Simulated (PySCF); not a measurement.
PySCF job for CH7ClFNSi2, SMILES CN[SiH2][Si@@H](F)Cl, PBE/def2-TZVP. The structure is a stationary point at B3LYP-D3(BJ)/def2-SVP. The structure was generated by enumeration; whether it is a known compound was not checked. One conformer was computed; it need not be the lowest.

```python
import numpy as np
from pyscf import gto, scf, dft, lo
from pyscf.data import radii
from pyscf.prop.polarizability import rks as pol

mol = gto.M(
    atom='''
    C    -3.23981694   -1.09131682   -0.57722407
    N    -1.78601819   -1.06723537   -0.56566140
    Si   -0.81189682    0.26703453   -1.09203697
    Si    1.26788874    0.00799053   -0.04164788
    F     2.30342645    1.15376709   -0.56214447
    Cl    1.01455405    0.25934429    2.00336815
    H    -3.63242896   -1.71719040    0.24222928
    H    -3.67469961   -1.46490954   -1.52531492
    H    -3.62867946   -0.07286640   -0.41859290
    H    -1.36765120   -1.99284298   -0.56742259
    H    -1.45224144    1.52647335   -0.61665554
    H    -0.59895939    0.40428455   -2.57260036
    H     1.93354505   -1.30750764   -0.24503940
    ''',
    basis='def2-TZVP',
    charge=0,
    spin=0,
    max_memory=1600,
    verbose=4,
)
mf = dft.RKS(mol, xc='pbe').density_fit(auxbasis='def2-universal-jkfit')
mf.grids.level = 3
mf.conv_tol = 1e-10
mf.max_cycle = 100
mf.kernel()
mf.analyze()

# [left out here: the lines that compute and print the populations, bond orders, multipoles and polarizability]
```

It prints:

```
PySCF version 2.14.0

[INPUT] verbose = 4
[INPUT] num. atoms = 13
[INPUT] num. electrons = 74
[INPUT] charge = 0
[INPUT] spin (= nelec alpha-beta = 2S) = 0
[INPUT] symmetry False subgroup None
[INPUT] Mole.unit = angstrom
[INPUT] Symbol           X                Y                Z      unit          X                Y                Z       unit  Magmom
[INPUT]  1 C     -3.239816940000  -1.091316820000  -0.577224070000 AA   -6.122366710326  -2.062289904931  -1.090795404807 Bohr   0.0
[INPUT]  2 N     -1.786018190000  -1.067235370000  -0.565661400000 AA   -3.375085232591  -2.016782559749  -1.068945125238 Bohr   0.0
[INPUT]  3 Si    -0.811896820000   0.267034530000  -1.092036970000 AA   -1.534262631205   0.504622127502  -2.063650791200 Bohr   0.0
[INPUT]  4 Si     1.267888740000   0.007990530000  -0.041647880000 AA    2.395962475020   0.015099913290  -0.078703086869 Bohr   0.0
[INPUT]  5 F      2.303426450000   1.153767090000  -0.562144470000 AA    4.352845138579   2.180303811636  -1.062299090739 Bohr   0.0
[INPUT]  6 Cl     1.014554050000   0.259344290000   2.003368150000 AA    1.917229293068   0.490089680070   3.785817130177 Bohr   0.0
[INPUT]  7 H     -3.632428960000  -1.717190400000   0.242229280000 AA   -6.864295901339  -3.245019559732   0.457746998551 Bohr   0.0
[INPUT]  8 H     -3.674699610000  -1.464909540000  -1.525314920000 AA   -6.944175852946  -2.768277827863  -2.882427452513 Bohr   0.0
[INPUT]  9 H     -3.628679460000  -0.072866400000  -0.418592900000 AA   -6.857210373235  -0.137697539683  -0.791025938687 Bohr   0.0
[INPUT] 10 H     -1.367651200000  -1.992842980000  -0.567422590000 AA   -2.584486201933  -3.765927441462  -1.072273291991 Bohr   0.0
[INPUT] 11 H     -1.452241440000   1.526473350000  -0.616655540000 AA   -2.744338588344   2.884616567947  -1.165310083796 Bohr   0.0
[INPUT] 12 H     -0.598959390000   0.404284550000  -2.572600360000 AA   -1.131869206837   0.763987075893  -4.861510108357 Bohr   0.0
[...]
MO #241 energy= 10.9328139020893   occ= 0
MO #242 energy= 11.1138999791729   occ= 0
MO #243 energy= 22.0263331040199   occ= 0
MO #244 energy= 24.6991326883482   occ= 0
MO #245 energy= 31.7230069791192   occ= 0
MO #246 energy= 56.4344962887543   occ= 0
 ** Mulliken pop on meta-lowdin orthogonal AOs  **
 ** Mulliken pop  **
pop of  0 C 1s            1.99985
pop of  0 C 2s            1.02817
pop of  0 C 3s            0.00247
pop of  0 C 4s            0.00090
pop of  0 C 5s            0.00004
pop of  0 C 2px           0.89801
pop of  0 C 2py           1.15101
pop of  0 C 2pz           1.14047
pop of  0 C 3px           0.00381
pop of  0 C 3py           0.00201
pop of  0 C 3pz           0.00294
pop of  0 C 4px           0.00061
pop of  0 C 4py           0.00027
pop of  0 C 4pz           0.00019
pop of  0 C 3dxy          0.00058
pop of  0 C 3dyz          0.00075
pop of  0 C 3dz^2         0.00121
pop of  0 C 3dxz          0.00324
pop of  0 C 3dx2-y2       0.00143
pop of  0 C 4dxy          0.00018
pop of  0 C 4dyz          0.00018
pop of  0 C 4dz^2         0.00007
pop of  0 C 4dxz          0.00009
pop of  0 C 4dx2-y2       0.00009
pop of  0 C 4f-3          0.00007
pop of  0 C 4f-2          0.00006
pop of  0 C 4f-1          0.00069
pop of  0 C 4f+0          0.00009
pop of  0 C 4f+1          0.00044
pop of  0 C 4f+2          0.00008
pop of  0 C 4f+3          0.00053
pop of  1 N 1s            1.99990
pop of  1 N 2s            1.29437
pop of  1 N 3s            0.00208
pop of  1 N 4s            0.00139
pop of  1 N 5s            0.00010
pop of  1 N 2px           1.17842
pop of  1 N 2py           1.29487
pop of  1 N 2pz           1.74081
pop of  1 N 3px           0.00157
pop of  1 N 3py           0.00152
pop of  1 N 3pz           0.02207
pop of  1 N 4px           0.00035
pop of  1 N 4py           0.00082
pop of  1 N 4pz           0.00072
pop of  1 N 3dxy          0.00093
pop of  1 N 3dyz          0.00074
pop of  1 N 3dz^2         0.00236
pop of  1 N 3dxz          0.00083
pop of  1 N 3dx2-y2       0.00045
pop of  1 N 4dxy          0.00022
pop of  1 N 4dyz          0.00016
pop of  1 N 4dz^2         0.00022
pop of  1 N 4dxz          0.00024
pop of  1 N 4dx2-y2       0.00019
pop of  1 N 4f-3          0.00005
pop of  1 N 4f-2          0.00009
pop of  1 N 4f-1          0.00042
pop of  1 N 4f+0          0.00037
pop of  1 N 4f+1          0.00030
pop of  1 N 4f+2          0.00003
pop of  1 N 4f+3          0.00059
pop of  2 Si 1s           1.99998
pop of  2 Si 2s           1.99956
pop of  2 Si 3s           1.08370
pop of  2 Si 4s           0.00318
pop of  2 Si 5s           0.00034
pop of  2 Si 2px          1.99978
pop of  2 Si 2py          1.99978
pop of  2 Si 2pz          1.99979
pop of  2 Si 3px          0.79826
pop of  2 Si 3py          0.70984
pop of  2 Si 3pz          0.88309
pop of  2 Si 4px          0.00707
pop of  2 Si 4py          0.00814
pop of  2 Si 4pz          0.00905
pop of  2 Si 5px          0.00074
pop of  2 Si 5py          0.00088
pop of  2 Si 5pz          0.00060
pop of  2 Si 6px          0.00008
pop of  2 Si 6py          0.00013
pop of  2 Si 6pz          0.00007
pop of  2 Si 3dxy         0.00540
pop of  2 Si 3dyz         0.01250
pop of  2 Si 3dz^2        0.01055
pop of  2 Si 3dxz         0.00970
pop of  2 Si 3dx2-y2      0.00676
pop of  2 Si 4dxy         0.00217
pop of  2 Si 4dyz         0.00053
pop of  2 Si 4dz^2        0.00259
pop of  2 Si 4dxz         0.00079
pop of  2 Si 4dx2-y2      0.00151
pop of  2 Si 4f-3         0.00026
pop of  2 Si 4f-2         0.00020
pop of  2 Si 4f-1         0.00049
pop of  2 Si 4f+0         0.00155
pop of  2 Si 4f+1         0.00050
pop of  2 Si 4f+2         0.00020
pop of  2 Si 4f+3         0.00096
pop of  3 Si 1s           1.99998
pop of  3 Si 2s           1.99958
pop of  3 Si 3s           1.06971
pop of  3 Si 4s           0.00730
pop of  3 Si 5s           0.00040
pop of  3 Si 2px          1.99980
pop of  3 Si 2py          1.99980
pop of  3 Si 2pz          1.99979
pop of  3 Si 3px          0.74588
pop of  3 Si 3py          0.66227
pop of  3 Si 3pz          0.58716
pop of  3 Si 4px          0.01301
pop of  3 Si 4py          0.01229
pop of  3 Si 4pz          0.01442
pop of  3 Si 5px          0.00096
pop of  3 Si 5py          0.00122
pop of  3 Si 5pz          0.00060
pop of  3 Si 6px          0.00009
pop of  3 Si 6py          0.00013
pop of  3 Si 6pz          0.00006
pop of  3 Si 3dxy         0.00626
pop of  3 Si 3dyz         0.01199
pop of  3 Si 3dz^2        0.01002
pop of  3 Si 3dxz         0.01534
pop of  3 Si 3dx2-y2      0.01735
pop of  3 Si 4dxy         0.00402
pop of  3 Si 4dyz         0.00134
pop of  3 Si 4dz^2        0.00376
pop of  3 Si 4dxz         0.00206
pop of  3 Si 4dx2-y2      0.00185
pop of  3 Si 4f-3         0.00084
pop of  3 Si 4f-2         0.00038
pop of  3 Si 4f-1         0.00082
pop of  3 Si 4f+0         0.00156
pop of  3 Si 4f+1         0.00091
pop of  3 Si 4f+2         0.00022
pop of  3 Si 4f+3         0.00091
pop of  4 F 1s            1.99995
pop of  4 F 2s            1.85179
pop of  4 F 3s            0.00211
pop of  4 F 4s            0.00049
pop of  4 F 5s            0.00006
pop of  4 F 2px           1.86172
pop of  4 F 2py           1.84689
pop of  4 F 2pz           1.89557
pop of  4 F 3px           0.00234
pop of  4 F 3py           0.00175
pop of  4 F 3pz           0.00222
pop of  4 F 4px           0.00045
pop of  4 F 4py           0.00055
pop of  4 F 4pz           0.00024
pop of  4 F 3dxy          0.00280
pop of  4 F 3dyz          0.00138
pop of  4 F 3dz^2         0.00102
pop of  4 F 3dxz          0.00117
pop of  4 F 3dx2-y2       0.00160
pop of  4 F 4dxy          0.00054
pop of  4 F 4dyz          0.00024
pop of  4 F 4dz^2         0.00019
pop of  4 F 4dxz          0.00021
pop of  4 F 4dx2-y2       0.00026
pop of  4 F 4f-3          0.00006
pop of  4 F 4f-2          0.00006
pop of  4 F 4f-1          0.00003
pop of  4 F 4f+0          0.00003
pop of  4 F 4f+1          0.00002
pop of  4 F 4f+2          0.00001
pop of  4 F 4f+3          0.00006
pop of  5 Cl 1s           1.99999
pop of  5 Cl 2s           1.99963
pop of  5 Cl 3s           1.86685
pop of  5 Cl 4s           0.00141
pop of  5 Cl 5s           0.00021
pop of  5 Cl 2px          1.99989
pop of  5 Cl 2py          1.99989
pop of  5 Cl 2pz          1.99987
pop of  5 Cl 3px          1.91458
pop of  5 Cl 3py          1.90821
pop of  5 Cl 3pz          1.55596
pop of  5 Cl 4px          0.00242
pop of  5 Cl 4py          0.00129
pop of  5 Cl 4pz          0.00217
pop of  5 Cl 5px          0.00017
pop of  5 Cl 5py          0.00016
pop of  5 Cl 5pz          0.00049
pop of  5 Cl 6px          0.00021
pop of  5 Cl 6py          0.00011
pop of  5 Cl 6pz          0.00009
pop of  5 Cl 3dxy         0.00023
pop of  5 Cl 3dyz         0.00384
pop of  5 Cl 3dz^2        0.01074
pop of  5 Cl 3dxz         0.00392
pop of  5 Cl 3dx2-y2      0.00029
pop of  5 Cl 4dxy         0.00004
pop of  5 Cl 4dyz         0.00044
pop of  5 Cl 4dz^2        0.00055
pop of  5 Cl 4dxz         0.00043
pop of  5 Cl 4dx2-y2      0.00007
pop of  5 Cl 4f-3         0.00000
pop of  5 Cl 4f-2         0.00004
pop of  5 Cl 4f-1         0.00038
pop of  5 Cl 4f+0         0.00086
pop of  5 Cl 4f+1         0.00038
pop of  5 Cl 4f+2         0.00005
pop of  5 Cl 4f+3         0.00000
pop of  6 H 1s            0.87356
pop of  6 H 2s            0.00401
pop of  6 H 3s            0.00256
pop of  6 H 2px           0.00018
pop of  6 H 2py           0.00028
pop of  6 H 2pz           0.00037
pop of  7 H 1s            0.88985
pop of  7 H 2s            0.00374
pop of  7 H 3s            0.00262
pop of  7 H 2px           0.00023
pop of  7 H 2py           0.00016
pop of  7 H 2pz           0.00058
pop of  8 H 1s            0.87067
pop of  8 H 2s            0.00378
pop of  8 H 3s            0.00251
pop of  8 H 2px           0.00017
pop of  8 H 2py           0.00052
pop of  8 H 2pz           0.00011
pop of  9 H 1s            0.75976
pop of  9 H 2s            0.00491
pop of  9 H 3s            0.00393
pop of  9 H 2px           0.00021
pop of  9 H 2py           0.00056
pop of  9 H 2pz           0.00176
pop of  10 H 1s           1.06633
pop of  10 H 2s           0.00340
pop of  10 H 3s           0.00080
pop of  10 H 2px          0.00079
pop of  10 H 2py          0.00226
pop of  10 H 2pz          0.00037
pop of  11 H 1s           1.09941
pop of  11 H 2s           0.00407
pop of  11 H 3s           0.00222
pop of  11 H 2px          0.00009
pop of  11 H 2py          0.00013
pop of  11 H 2pz          0.00385
pop of  12 H 1s           1.08507
pop of  12 H 2s           0.00422
pop of  12 H 3s           0.00122
pop of  12 H 2px          0.00124
pop of  12 H 2py          0.00303
pop of  12 H 2pz          0.00028
 [note: PySCF takes these on meta-Lowdin orbitals]
 ** Mulliken atomic charges  **
charge of    0C =     -0.24053
charge of    1N =     -0.54718
charge of    2Si =      0.43926
charge of    3Si =      0.80592
charge of    4F =     -0.47578
charge of    5Cl =     -0.27589
charge of    6H =      0.11905
charge of    7H =      0.10283
charge of    8H =      0.12225
charge of    9H =      0.22887
charge of   10H =     -0.07395
charge of   11H =     -0.10976
charge of   12H =     -0.09506
Dipole moment(X, Y, Z, Debye): -2.04485, -1.98591, -0.93790
Mulliken charges [-0.2746 -0.3736  0.1516  0.4965 -0.2781 -0.2144  0.1274  0.1194  0.1272
  0.2047 -0.0125 -0.0379 -0.0356] spin [0. 0. 0. 0. 0. 0. 0. 0. 0. 0. 0. 0. 0.]
lowdin charges [-0.364  -0.1254  0.0634 -0.2259  0.0041  0.2256  0.1145  0.1065  0.121
  0.1705 -0.0161 -0.0342 -0.0401] spin [0. 0. 0. 0. 0. 0. 0. 0. 0. 0. 0. 0. 0.]
meta_lowdin charges [-0.2405 -0.5472  0.4393  0.8059 -0.4758 -0.2759  0.119   0.1028  0.1222
  0.2289 -0.074  -0.1098 -0.0951] spin [0. 0. 0. 0. 0. 0. 0. 0. 0. 0. 0. 0. 0.]
IAO charges [-0.3132 -0.652   0.5504  0.91   -0.5134 -0.3006  0.1476  0.1285  0.1509
  0.2615 -0.1002 -0.1406 -0.129 ] spin [0. 0. 0. 0. 0. 0. 0. 0. 0. 0. 0. 0. 0.]
bond order C1-N2: Mayer 0.991, Wiberg (Lowdin) 1.423
bond order C1-Si3: Mayer 0.034, Wiberg (Lowdin) 0.193
bond order N2-Si3: Mayer 1.185, Wiberg (Lowdin) 1.464
bond order Si3-Si4: Mayer 0.912, Wiberg (Lowdin) 1.068
bond order Si4-F5: Mayer 1.128, Wiberg (Lowdin) 1.733
bond order Si4-Cl6: Mayer 1.174, Wiberg (Lowdin) 1.841
bond order C1-H7: Mayer 0.962, Wiberg (Lowdin) 0.925
bond order C1-H8: Mayer 0.960, Wiberg (Lowdin) 0.930
bond order C1-H9: Mayer 0.965, Wiberg (Lowdin) 0.915
bond order N2-H10: Mayer 0.909, Wiberg (Lowdin) 0.891
bond order Si3-H11: Mayer 0.922, Wiberg (Lowdin) 0.914
bond order Si3-H12: Mayer 0.889, Wiberg (Lowdin) 0.922
bond order Si4-H13: Mayer 0.896, Wiberg (Lowdin) 0.926
dipole / D [-2.0448 -1.9859 -0.9379] traceless quadrupole (Buckingham) / D A [[ 1.0374 -0.7549  0.5559]
 [-0.7549  3.1085  1.9671]
 [ 0.5559  1.9671 -4.1459]]
ESP charges [-0.2181 -0.5471  0.3001  0.1297 -0.1547 -0.1048  0.1056  0.0998  0.13
  0.3477 -0.0299 -0.0653  0.007 ]
Isotropic polarizability 88.0948654957
Polarizability anisotropy 20.007861403
 [note: both in bohr^3. PySCF forms this anisotropy from the diagonal elements only, so it depends on the axes; with the off-diagonal elements (xy 4.10, xz 7.14, yz -0.20) the rotation-invariant anisotropy is larger]
```

Self-consistency was reached.

Cost: very roughly 110 core-seconds.
